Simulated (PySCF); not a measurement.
Spin–spin couplings to the heavy atom in `C/C=N\[NH][GeH3]`, C2H8GeN2

Geometry:
```tsv
atom	x (Å)	y (Å)	z (Å)
C1	-2.115	-0.417	-0.366
C2	-1.362	0.781	0.123
N3	-0.087	0.887	0.161
N4	0.686	-0.123	-0.260
Ge5	2.512	0.078	-0.140
H6	-3.199	-0.269	-0.277
H7	-1.893	-0.634	-1.427
H8	-1.854	-1.325	0.209
H9	-1.915	1.655	0.483
H10	0.247	-0.980	-0.597
H11	2.944	1.329	-0.921
H12	2.944	0.199	1.332
H13	3.087	-1.202	-0.771
```

Method: indirect couplings at PBE0/pcJ-1 (dyall-v2z on Ge), gas phase, finite nuclei, structure from PBE0-D3(BJ)/def2-SVP; PySCF integrals, density fitting.

Non-relativistic values:
| coupling | atoms | J (Hz) |
| --- | --- | --- |
| 1J(73Ge,15N) | Ge5 – N4 | 8.5 |
| 1J(73Ge,1H) | Ge5 – H11/H12/H13 | -94.7 |
| 2J(73Ge,15N) | Ge5 – N3 | 4.0 |
| 2J(73Ge,1H) | Ge5 – H10 | -8.5 |
| 3J(73Ge,13C) | Ge5 – C2 | -3.2 |

Question: What do two-component X2C with spin–orbit coupling give?

Answer: 
| coupling | atoms | with spin–orbit (Hz) |
| --- | --- | --- |
| 1J(73Ge,15N) | Ge5 – N4 | 8.3 |
| 1J(73Ge,1H) | Ge5 – H11/H12/H13 | -105.2 |
| 2J(73Ge,15N) | Ge5 – N3 | 4.7 |
| 2J(73Ge,1H) | Ge5 – H10 | -9.7 |
| 3J(73Ge,13C) | Ge5 – C2 | -3.6 |

The largest listed coupling, 1J(73Ge,1H), ends at 1.11 times its non-relativistic value. Equivalent partners are averaged, as under fast rotation.

Cost: of two timed runs behind this (inputs of 13 atoms), the shorter needed 49 s of wall time and the longer 64 s, on one thread of AMD EPYC 9R14. The hosts were shared with other jobs.
